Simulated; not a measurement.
Reactions of CH6F2GeSi, SMILES `F[SiH](F)[CH2][GeH3]`.

Isolated molecules relaxed with PBE0-D4/def2-TZVP; ΔE leaves out vibrations. CCSD(T)/CBS adds triple-zeta CCSD(T) − MP2 to the extrapolated MP2 energy (def2 sets, frozen cores). This one scheme is used for every species. DFT in def2-TZVPP. For Ge outer-core shells are correlated without core-valence functions, which leaves a few kJ/mol of doubt a bond. Scalar relativity is left out up to krypton. Each species was taken in one conformer, which may not be the lowest.

```json
{"reaction": "`F[SiH](F)[CH2][GeH3]` → `F[CH2][GeH3]` + `F[SiH]`", "PBE0-D4 (kJ/mol)": "485", "ωB97X-V (kJ/mol)": "483", "HF/CBS(def2) (kJ/mol)": "474", "B2PLYP (kJ/mol)": "474", "CCSD(T)/CBS(def2) (kJ/mol)": "491"}
{"reaction": "`F[SiH](F)[CH2][GeH3]` + CH₃NH₂ → `CN[CH2][GeH3]` + `F[SiH2]F`", "PBE0-D4 (kJ/mol)": "96", "ωB97X-V (kJ/mol)": "93", "HF/CBS(def2) (kJ/mol)": "90", "B2PLYP (kJ/mol)": "92", "CCSD(T)/CBS(def2) (kJ/mol)": "96"}
{"reaction": "`F[SiH](F)[CH2][GeH3]` + H₂ → `F[SiH2][CH2][GeH3]` + H–F", "PBE0-D4 (kJ/mol)": "131", "ωB97X-V (kJ/mol)": "139", "HF/CBS(def2) (kJ/mol)": "139", "B2PLYP (kJ/mol)": "140", "CCSD(T)/CBS(def2) (kJ/mol)": "136"}
{"reaction": "`F[SiH](F)[CH2][GeH3]` + `[SH][GeH3]` → `F[SiH](F)[S][GeH3]` + `[CH3][GeH3]`", "PBE0-D4 (kJ/mol)": "-59", "ωB97X-V (kJ/mol)": "-56", "HF/CBS(def2) (kJ/mol)": "-54", "B2PLYP (kJ/mol)": "-56", "CCSD(T)/CBS(def2) (kJ/mol)": "-56"}
{"reaction": "`F[SiH](F)[CH2][GeH3]` + `O[SiH2]O` → `O[SiH](F)F` + `O[SiH2][CH2][GeH3]`", "PBE0-D4 (kJ/mol)": "-2", "ωB97X-V (kJ/mol)": "0", "HF/CBS(def2) (kJ/mol)": "-3", "B2PLYP (kJ/mol)": "-1", "CCSD(T)/CBS(def2) (kJ/mol)": "-2"}
{"reaction": "`F[SiH](F)[CH2][GeH3]` + `CC(=O)[SiH3]` → `O=C([SiH3])[SiH](F)F` + `C[CH2][GeH3]`", "PBE0-D4 (kJ/mol)": "83", "ωB97X-V (kJ/mol)": "82", "HF/CBS(def2) (kJ/mol)": "84", "B2PLYP (kJ/mol)": "80", "CCSD(T)/CBS(def2) (kJ/mol)": "81"}
{"reaction": "`F[SiH](F)[CH2][GeH3]` + H₂O → `O[SiH](F)F` + `[CH3][GeH3]`", "PBE0-D4 (kJ/mol)": "-101", "ωB97X-V (kJ/mol)": "-107", "HF/CBS(def2) (kJ/mol)": "-129", "B2PLYP (kJ/mol)": "-115", "CCSD(T)/CBS(def2) (kJ/mol)": "-103"}
{"reaction": "`F[SiH](F)[CH2][GeH3]` + H₂ → `C[SiH](F)F` + GeH₄", "PBE0-D4 (kJ/mol)": "-34", "ωB97X-V (kJ/mol)": "-35", "HF/CBS(def2) (kJ/mol)": "-57", "B2PLYP (kJ/mol)": "-39", "CCSD(T)/CBS(def2) (kJ/mol)": "-28"}
{"reaction": "`F[SiH](F)[CH2][GeH3]` + `CCN[SiH2]Cl` → `CC[N]([GeH3])[SiH2]Cl` + `C[SiH](F)F`", "PBE0-D4 (kJ/mol)": "-15", "ωB97X-V (kJ/mol)": "-18", "HF/CBS(def2) (kJ/mol)": "-15", "B2PLYP (kJ/mol)": "-17", "CCSD(T)/CBS(def2) (kJ/mol)": "-19"}
{"reaction": "`F[SiH](F)[CH2][GeH3]` + `O[SiH2]S[SiH2]Cl` → `F[SiH](F)S[SiH2]Cl` + `O[SiH2][CH2][GeH3]`", "PBE0-D4 (kJ/mol)": "21", "ωB97X-V (kJ/mol)": "21", "HF/CBS(def2) (kJ/mol)": "20", "B2PLYP (kJ/mol)": "20", "CCSD(T)/CBS(def2) (kJ/mol)": "21"}
```

Largest T1 diagnostic: 0.015, for `F[SiH]`.

Wall times of runs on species here (2 to 16 atoms): PBE0-D4/def2-TZVPP single point (25 runs), 0.05 to 6.5 s each on 2 to 4 threads, plus one NVIDIA H100 GPU for one of the runs; wB97X-V/def2-TZVPP single point (25 runs), 0.15 to 16 s each on 2 to 4 threads, plus one NVIDIA H100 GPU for one of the runs; CCSD(T)/def2-TZVPP single point (25 runs), 0.1 s to 6.7 min each on 2 to 4 threads, plus one NVIDIA H100 GPU for 4 of the runs; PBE0-D4/def2-TZVP relaxation (25 runs), 0.15 s to 2.3 min each on 2 to 4 threads, plus one NVIDIA H100 GPU for 3 of the runs; PBE0-D4/def2-TZVP vibrational analysis (20 runs), 0.15 s to 4.9 min each on 2 to 4 threads, plus one NVIDIA H100 GPU for one of the runs. They ran on various AMD EPYC, Arm Neoverse and Intel Xeon processors (where recorded). Some hosts and some GPUs were shared, and the program was a development build.
